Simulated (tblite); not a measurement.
Task: Give a GFN2-xTB geometry of `FC1=C[P@]1(=S)c1cccs1`.

Result: 
Z-matrix in Å and degrees, rows numbered from 1:
```
F 
C   1  1.3203
C   2  1.3363  1  136.87
P   2  1.8163  1  153.85  3   170.06
S   4  1.9283  2  127.88  3   107.31
C   4  1.7889  2  109.14  3   -99.59
C   6  1.3694  4  125.05  2  -155.12
C   7  1.4068  6  112.25  4  -179.79
C   8  1.3609  7  112.55  6     0.03
S   9  1.7138  8  112.84  7     0.01
H   3  1.0721  2  139.96  4  -174.99
H   7  1.0762  6  122.69  4     0.16
H   8  1.0749  7  123.86  6   179.92
H   9  1.0722  8  128.04  7   180.00
```

P4 (phosphorus bonded to 3 C and S) has angles from 43.0° to 127.9°. The 3-membered ring C2–C3–P4 has internal angles of 43.0° to 69.0°. The 5-membered ring C6–C7–C8–C9–S10 has internal angles of 90.4° to 112.8°; it is planar, 0.00 Å rms from its mean plane, widest ring torsion 0°. Of the pairs four or more bonds apart, S5···H12 is among the closest relative to their van der Waals radii: 3.09 Å, 103 % of the sum of Bondi's values.

The geometry is computed with GFN2-xTB (gas phase).

Point group: C1 (no symmetry element, even within 0.4 Å). Its GFN2-xTB frequencies are all real (lowest 35 cm⁻¹). One conformer, not necessarily the lowest (C3–P4–C6–C7 159°).
